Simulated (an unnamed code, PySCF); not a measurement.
H2AlAsF2, singlet, at a GFN2-xTB geometry (such geometries of metal compounds can be far from the true shape), with bond 4-2 at 2.4 times its length. Base run: CASSCF(2,2)/STO-3G run with PySCF.

Input for PySCF:
```python
from pyscf import gto, scf, mcscf
import numpy

mol = gto.Mole()
mol.atom = '''
    Al    0.74398331    0.68311664   -0.08653389
    As   -0.97029723   -0.94295627    0.19443042
    H    -0.72616902   -1.32095806   -1.25221703
    H    -3.30719677    1.58343380   -0.93161476
    F     0.44315223    2.19516608   -0.69730862
    F     2.33664778    0.41019971    0.27905404
'''
mol.basis = 'sto-3g'
mol.verbose = 4
mol.build()

mf = scf.RHF(mol)
mf.kernel()
mc = mcscf.CASSCF(mf, 2, 2)
mc.fix_spin_(ss=0.0)
mc.kernel()
occ = numpy.linalg.eigvalsh(mc.fcisolver.make_rdm1(mc.ci, mc.ncas, mc.nelecas))[::-1]
ss = mc.fcisolver.spin_square(mc.ci, mc.ncas, mc.nelecas)[0]
print('natural occupations', occ.round(4), ' <S^2>', round(ss, 4))
```

Programs used: unnamed code, PySCF; a row that names a program was run with it.

Variants of this job, named by their change:

```json
[
 {"change": "base", "ΔE vs base (kcal/mol)": "0.000", "natural occupations": "1.10 0.90", "<S^2> of the state": "0.00"},
 {"change": "start = MP2 natural orbitals", "ΔE vs base (kcal/mol)": "0.000", "natural occupations": "1.10 0.90", "<S^2> of the state": "0.00"},
 {"change": "state_average = 2 states", "ΔE vs base (kcal/mol)": "0.000", "natural occupations": "-", "<S^2> of the state": "-"},
 {"change": "correction = SC-NEVPT2", "ΔE vs base (kcal/mol)": "-53.27", "natural occupations": "1.10 0.90", "<S^2> of the state": "0.00"},
 {"change": "code = unnamed", "ΔE vs base (kcal/mol)": "0.005", "natural occupations": "-", "<S^2> of the state": "-"},
 {"change": "fix_spin_ = off", "ΔE vs base (kcal/mol)": "0.000", "natural occupations": "1.10 0.90", "<S^2> of the state": "0.00"},
 {"change": "active space = 4 electrons, 6 orbitals", "ΔE vs base (kcal/mol)": "-7.63", "natural occupations": "1.97 1.10 0.90 0.02 0.00 0.00", "<S^2> of the state": "0.00"},
 {"change": "active space = 6 electrons, 8 orbitals", "ΔE vs base (kcal/mol)": "___", "natural occupations": "___", "<S^2> of the state": "0.00"},
 {"change": "conv_tol = 1e-5", "ΔE vs base (kcal/mol)": "0.000", "natural occupations": "1.10 0.90", "<S^2> of the state": "0.00"},
 {"change": "active space = 6 electrons, 6 orbitals", "ΔE vs base (kcal/mol)": "___", "natural occupations": "___", "<S^2> of the state": "0.00"},
 {"change": "active space = 4 electrons, 4 orbitals", "ΔE vs base (kcal/mol)": "___", "natural occupations": "___", "<S^2> of the state": "0.00"}
]
```

Q: What belongs in the gaps?

A: 
- active space = 6 electrons, 8 orbitals, ΔE vs base (kcal/mol): -20.60
- active space = 6 electrons, 8 orbitals, natural occupations: 1.97 1.96 1.10 0.90 0.04 0.02 0.00 0.00
- active space = 6 electrons, 6 orbitals, ΔE vs base (kcal/mol): -19.21
- active space = 6 electrons, 6 orbitals, natural occupations: 1.98 1.96 1.10 0.90 0.04 0.02
- active space = 4 electrons, 4 orbitals, ΔE vs base (kcal/mol): -6.76
- active space = 4 electrons, 4 orbitals, natural occupations: 1.97 1.10 0.90 0.03

Active orbitals are taken around the Fermi level unless the row says otherwise; CASSCF can end in different local minima, and two programs can end on different orbitals. State-averaged rows give the lowest state.
